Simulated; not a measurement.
trans-PdMe2(CNMe)2 (C₆H₁₂N₂Pd). Total charge 0; singlet. Geometry PBE-D4/def2-SVP.

```xyz
21

Pd   -0.0076    0.0096   -0.0116
C     1.8651    0.9074   -0.5524
H     2.6503    0.5103    0.1262
H     1.8407    2.0109   -0.4509
H     2.1481    0.6624   -1.5960
C    -0.4050    1.5121    1.1269
N    -0.6487    2.4326    1.8303
C    -0.9364    3.5257    2.6689
H    -0.0078    3.9128    3.1372
H    -1.6404    3.2271    3.4732
H    -1.4009    4.3465    2.0844
C    -1.8649   -0.9073    0.5498
H    -1.6768   -1.5670    1.4239
H    -2.2807   -1.5250   -0.2716
H    -2.6273   -0.1555    0.8367
C     0.3903   -1.4945   -1.1496
N     0.6372   -2.4194   -1.8461
C     0.9314   -3.5201   -2.6723
H     0.4869   -4.4489   -2.2583
H     2.0287   -3.6613   -2.7595
H     0.5179   -3.3583   -3.6892
```

In the def2 sets Pd takes a core potential; there is no spin–orbit coupling.

Q: Estimate the orbital energies around the gap (eV) with LDA (SPW92)/def2-TZVP, r2SCAN-D4/def2-TZVP, r2SCANh-D4/def2-TZVP, PBE0-D4/def2-SVP, PBE0-D4/def2-TZVP.

A: 
```
orbital  LDA (SPW92)/def2-TZVP  r2SCAN-D4/def2-TZVP  r2SCANh-D4/def2-TZVP  PBE0-D4/def2-SVP  PBE0-D4/def2-TZVP
 HOMO−5                  -7.69                -7.71                 -8.20             -8.66              -8.75
 HOMO−4                  -6.30                -6.28                 -6.81             -7.36              -7.45
 HOMO−3                  -6.16                -6.22                 -6.77             -7.35              -7.43
 HOMO−2                  -5.29                -5.37                 -5.99             -6.62              -6.74
 HOMO−1                  -5.19                -5.19                 -5.72             -6.23              -6.36
   HOMO                  -4.59                -4.52                 -4.86             -5.16              -5.27
   LUMO                  -1.84                -1.46                 -1.14             -0.63              -0.74
 LUMO+1                  -1.01                -0.56                 -0.19              0.34               0.20
 LUMO+2                  -0.42                 0.00                  0.36              0.98               0.65
 LUMO+3                  -0.35                 0.06                  0.44              1.01               0.72
 LUMO+4                  -0.35                 0.14                  0.52              1.05               0.84
 LUMO+5                  -0.05                 0.84                  1.01              1.18               0.90
```

Cost: 5 timed runs behind this (inputs of 21 atoms) took 2 to 8 s of wall time each (median 6 s), on 4 threads of Intel Xeon 6975P-C. For example: PBE0-D4/def2-SVP single point, 2.4 s; r2SCAN-D4/def2-TZVP single point, 6 s; PBE0-D4/def2-TZVP single point, 6.5 s; r2SCANh-D4/def2-TZVP single point, 8 s. Launch command: `dft run in.yaml --threads 4 --pin off --events-out ev --progress --plain --max-ram 8704MiB`. Each time covers all that its run computed. The hosts were shared, so the times are rough. The program was a development build.
